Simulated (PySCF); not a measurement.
CH$_{3}$S, charge -1, singlet, geometry from GFN2-xTB (a state made from the parent by changing its charge) (in this run its highest filled SCF level lies above zero, so its values depend strongly on the basis, on diffuse functions most of all); PySCF with PBE/3-21G.

The PySCF input:
```python
from pyscf import gto, scf, dft

mol = gto.Mole()
mol.atom = '''
    C    -1.108488   -0.032956   -0.002991
    S     0.695557    0.020679    0.001877
    H    -1.472489   -0.647412   -0.835149
    H    -1.482765   -0.462359    0.934062
    H    -1.522727    0.976638   -0.110997
'''
mol.basis = '3-21g'
mol.charge = -1
mol.spin = 0
mol.verbose = 4
mol.build()

mf = dft.RKS(mol)
mf.xc = 'pbe'
mf.kernel()
```

Question: Predict the main parts of the log of this PySCF run.

Answer: 
```
PySCF version 2.14.0

[INPUT] verbose = 4
[INPUT] num. atoms = 5
[INPUT] num. electrons = 26
[INPUT] charge = -1
[INPUT] spin (= nelec alpha-beta = 2S) = 0
[INPUT] symmetry False subgroup None
[INPUT] Mole.unit = angstrom
[INPUT] Symbol           X                Y                Z      unit          X                Y                Z       unit  Magmom
[INPUT]  1 C     -1.108488000000  -0.032956000000  -0.002991000000 AA   -2.094738732367  -0.062277814161  -0.005652170839 Bohr   0.0
[INPUT]  2 S      0.695557000000   0.020679000000   0.001877000000 AA    1.314412234024   0.039077646530   0.003547015936 Bohr   0.0
[INPUT]  3 H     -1.472489000000  -0.647412000000  -0.835149000000 AA   -2.782600931435  -1.223431369757  -1.578202883204 Bohr   0.0
[INPUT]  4 H     -1.482765000000  -0.462359000000   0.934062000000 AA   -2.802019757091  -0.873731881228   1.765121363363 Bohr   0.0
[INPUT]  5 H     -1.522727000000   0.976638000000  -0.110997000000 AA   -2.877536992481   1.845578342843  -0.209753930648 Bohr   0.0

nuclear repulsion = 48.2296433205495
number of shells = 18
number of NR pGTOs = 51
number of NR cGTOs = 28
basis = 3-21g
ecp = {}

******** <class 'pyscf.dft.rks.RKS'> ********
method = RKS
initial guess = minao
damping factor = 0
level_shift factor = 0
DIIS = <class 'pyscf.scf.diis.CDIIS'>
diis_start_cycle = 1
diis_space = 8
diis_damp = 0
SCF conv_tol = 1e-09
SCF conv_tol_grad = None
SCF max_cycles = 50
direct_scf = True
direct_scf_tol = 1e-13
XC library pyscf.dft.libxc version 7.1.2
    S. Lehtola, C. Steigemann, M. J. T. Oliveira, and M. A. L. Marques,  SoftwareX 7, 1–5 (2018)
XC functionals = pbe
    J. P. Perdew, K. Burke, and M. Ernzerhof,  Phys. Rev. Lett. 77, 3865 (1996)
    J. P. Perdew, K. Burke, and M. Ernzerhof,  Phys. Rev. Lett. 78, 1396 (1997)
    J. P. Perdew, K. Burke, and M. Ernzerhof,  Phys. Rev. Lett. 77, 3865 (1996)
    J. P. Perdew, K. Burke, and M. Ernzerhof,  Phys. Rev. Lett. 78, 1396 (1997)
radial grids:
    Treutler-Ahlrichs [JCP 102, 346 (1995); DOI:10.1063/1.469408] (M4) radial grids

becke partition: Becke, JCP 88, 2547 (1988); DOI:10.1063/1.454033
pruning grids: <function nwchem_prune>
grids dens level: 3
symmetrized grids: False
atomic radii adjust function: <function treutler_atomic_radii_adjust>
small_rho_cutoff = 0
Set gradient conv threshold to 3.16228e-05
Initial guess from minao.
tot grids = 62424
init E= -435.31590712174
  HOMO = -0.256007321022379  LUMO = -0.00483973183011344  gap/eV = 6.83462
cycle= 1 E= -435.599680893389  delta_E= -0.284  |g|= 0.464  |ddm|= 2.08
  HOMO = 0.20117841678017  LUMO = 0.32109934977779  gap/eV = 3.26321
cycle= 2 E= -435.579660555332  delta_E= 0.02  |g|= 0.556  |ddm|= 1.87
  HOMO = 0.103918431373047  LUMO = 0.292560215976302  gap/eV = 5.13320
cycle= 3 E= -435.67637560401  delta_E= -0.0967  |g|= 0.0149  |ddm|=    1
  HOMO = 0.0999417778136226  LUMO = 0.290567702792787  gap/eV = 5.18720
cycle= 4 E= -435.676399722244  delta_E= -2.41e-05  |g|= 0.0139  |ddm|= 0.0411
  HOMO = 0.100469747969441  LUMO = 0.289924295243003  gap/eV = 5.15532
cycle= 5 E= -435.676450626899  delta_E= -5.09e-05  |g|= 0.00111  |ddm|= 0.0183
  HOMO = 0.100316855958989  LUMO = 0.290035790535689  gap/eV = 5.16252
cycle= 6 E= -435.676451136895  delta_E= -5.1e-07  |g|= 0.000183  |ddm|= 0.00322
  HOMO = 0.100313245408829  LUMO = 0.290011636411327  gap/eV = 5.16196
cycle= 7 E= -435.67645114963  delta_E= -1.27e-08  |g|= 1.57e-05  |ddm|= 0.000555
  HOMO = 0.100312022025133  LUMO = 0.290011983589394  gap/eV = 5.16200
cycle= 8 E= -435.676451149778  delta_E= -1.48e-10  |g|= 1.11e-06  |ddm|= 7.25e-05
  HOMO = 0.100311559384375  LUMO = 0.290011744678387  gap/eV = 5.16200
Extra cycle  E= -435.676451149778  delta_E= -2.27e-13  |g|= 1.21e-06  |ddm|= 3.78e-06
converged SCF energy = -435.676451149778
```
